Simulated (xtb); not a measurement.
C$_{5}$H$_{9}$NO, charge +2, singlet, at a GFN2-xTB geometry of the parent state (a state made from the parent by changing its charge); GFN0-xTB (xtb).

The xtb input:
```
$ xtb mol.xyz --gfn 0 --chrg 2 --uhf 0 --json

# file mol.xyz
16

C      2.10718030    -0.10566990     0.05077275
N      0.69270521     0.08905907    -0.09332066
C      0.14997135     0.98033666    -1.08972839
C     -1.32752946     1.09849129    -0.69883366
C     -1.60250964    -0.19679329     0.06324944
C     -0.23541035    -0.62430679     0.57963264
O     -0.00257823    -1.45674522     1.42691988
H      2.59806457     0.83177957     0.32361649
H      2.54565104    -0.47833752    -0.87929269
H      2.25899065    -0.83912003     0.84118692
H      0.27013507     0.54960589    -2.09371243
H      0.67024368     1.94223616    -1.06616009
H     -1.46840915     1.95525366    -0.03929380
H     -1.97158737     1.22354647    -1.56688659
H     -2.30886961    -0.08111558     0.88246881
H     -1.97274293    -0.98564829    -0.59459778
```

What the program printed (banner, timings and long lists left out):

```
   ID    Z sym.   atoms
    1    6 C      1, 3-6
    2    7 N      2
    3    8 O      7
    4    1 H      8-16

           -------------------------------------------------
          |                Calculation Setup                |
           -------------------------------------------------

           -------------------------------------------------
          |                 G F N 0 - x T B                 |
           -------------------------------------------------

          ...................................................
          :                      SETUP                      :
          :.................................................:
          :  # basis functions                  46          :
          :  # atomic orbitals                  46          :
          :  # shells                           32          :
          :  # electrons                        38          :
          :  electronic temp.          300.0000000     K    :
          :  accuracy                    1.0000000          :
          :  -> integral cutoff          0.2500000E+02      :
          :  -> integral neglect         0.1000000E-07      :
          ...................................................

         :::::::::::::::::::::::::::::::::::::::::::::::::::::
         ::                     SUMMARY                     ::
         :::::::::::::::::::::::::::::::::::::::::::::::::::::
         :: total energy             -18.097293252841 Eh    ::
         :: gradient norm              0.085592271615 Eh/a0 ::
         :: HOMO-LUMO gap              0.099705081913 eV    ::
         ::.................................................::
         :: H0 energy                -21.212572404772 Eh    ::
         :: repulsion energy           0.284479214643 Eh    ::
         :: electrostat energy         2.884406247294 Eh    ::
         :: -> Gsolv                   0.000000000000 Eh    ::
         ::    -> Gsasa                0.000000000000 Eh    ::
         ::    -> Gshift               0.000000000000 Eh    ::
         :: dispersion energy         -0.003974113901 Eh    ::
         :: short-range corr.         -0.049632196105 Eh    ::
         :: add. restraining           0.000000000000 Eh    ::
         :: total charge               2.000000000000 e     ::
         :::::::::::::::::::::::::::::::::::::::::::::::::::::

           -------------------------------------------------
          |                Property Printout                |
           -------------------------------------------------

    * Orbital Energies and Occupations

         #    Occupation            Energy/Eh            Energy/eV
      -------------------------------------------------------------
         1        2.0000           -0.7184031             -19.5487
       ...           ...                  ...                  ...
         7        2.0000           -0.5817439             -15.8301
         8        2.0000           -0.5723738             -15.5751
         9        2.0000           -0.5598949             -15.2355
        10        2.0000           -0.5447172             -14.8225
        11        2.0000           -0.5382332             -14.6461
        12        2.0000           -0.5299539             -14.4208
        13        2.0000           -0.5128519             -13.9554
        14        2.0000           -0.5060590             -13.7706
        15        2.0000           -0.5003844             -13.6162
        16        2.0000           -0.4874505             -13.2642
        17        2.0000           -0.4859466             -13.2233
        18        2.0000           -0.4788237             -13.0295
        19        1.7461           -0.4145593             -11.2807 (HOMO)
        20        0.2539           -0.4108952             -11.1810 (LUMO)
        21                         -0.2370827              -6.4513
        22                         -0.1501130              -4.0848
        23                         -0.1425920              -3.8801
        24                         -0.1415199              -3.8510
        25                         -0.1176435              -3.2012
        26                         -0.1124213              -3.0591
        27                         -0.0997584              -2.7146
        28                         -0.0861356              -2.3439
        29                         -0.0793235              -2.1585
        30                         -0.0565862              -1.5398
       ...                                ...                  ...
        46                          0.4454706              12.1219
      -------------------------------------------------------------
                  HL-Gap            0.0036641 Eh            0.0997 eV
             Fermi-level            0.0000000 Eh            0.0000 eV

     #   Z          covCN         q      C6AA      α(0)
     1   6 C        3.692    -0.064    24.492     7.163
     2   7 N        2.762    -0.599    34.152     8.750
     3   6 C        3.780     0.115    20.966     6.602
     4   6 C        3.829    -0.198    27.266     7.521
     5   6 C        3.834    -0.270    29.038     7.761
     6   6 C        2.796     0.716    16.860     6.705
     7   8 O        0.857    -0.236    18.596     5.786
     8   1 H        0.924     0.289     0.743     1.348
     9   1 H        0.924     0.285     0.753     1.357
    10   1 H        0.925     0.311     0.677     1.287
    11   1 H        0.923     0.231     0.956     1.529
    12   1 H        0.924     0.232     0.950     1.524
    13   1 H        0.924     0.289     0.742     1.347
    14   1 H        0.925     0.290     0.737     1.343
    15   1 H        0.925     0.313     0.671     1.281
    16   1 H        0.924     0.295     0.723     1.330

 Mol. C6AA /au·bohr⁶  :       1783.079794
 Mol. C8AA /au·bohr⁸  :      41762.472706
 Mol. α(0) /au        :         62.635385

Wiberg/Mayer (AO) data.
largest (>0.10) Wiberg bond orders for each atom

 ---------------------------------------------------------------------------
     #   Z sym  total        # sym  WBO       # sym  WBO       # sym  WBO
 ---------------------------------------------------------------------------
     1   6 C    3.924 --     2 N    0.993    10 H    0.980     9 H    0.951
                             8 H    0.942
     2   7 N    3.479 --     6 C    1.153     3 C    0.993     1 C    0.993
                             7 O    0.244
     3   6 C    3.936 --     4 C    1.000     2 N    0.993    12 H    0.945
                            11 H    0.933
     4   6 C    3.983 --     5 C    1.003     3 C    1.000    14 H    0.976
                            13 H    0.975
     5   6 C    3.912 --     4 C    1.003    15 H    0.966    16 H    0.959
                             6 C    0.857
     6   6 C    3.861 --     7 O    1.793     2 N    1.153     5 C    0.857
     7   8 O    2.227 --     6 C    1.793     2 N    0.244
     8   1 H    0.974 --     1 C    0.942
     9   1 H    0.971 --     1 C    0.951
    10   1 H    0.988 --     1 C    0.980
    11   1 H    0.967 --     3 C    0.933
    12   1 H    0.976 --     3 C    0.945
    13   1 H    0.983 --     4 C    0.975
    14   1 H    0.982 --     4 C    0.976
    15   1 H    0.987 --     5 C    0.966
    16   1 H    0.984 --     5 C    0.959
 ---------------------------------------------------------------------------

Topologies differ in total number of bonds
Writing topology from bond orders to xtbtopo.mol

 dipole moment from electron density (au)
     X       Y       Z
   1.0808  -0.9507   0.6889  total (Debye):    4.056

           -------------------------------------------------
          | TOTAL ENERGY              -18.097293252841 Eh   |
          | GRADIENT NORM               0.085592271615 Eh/α |
          | HOMO-LUMO GAP               0.099705081913 eV   |
           -------------------------------------------------

normal termination of xtb
```
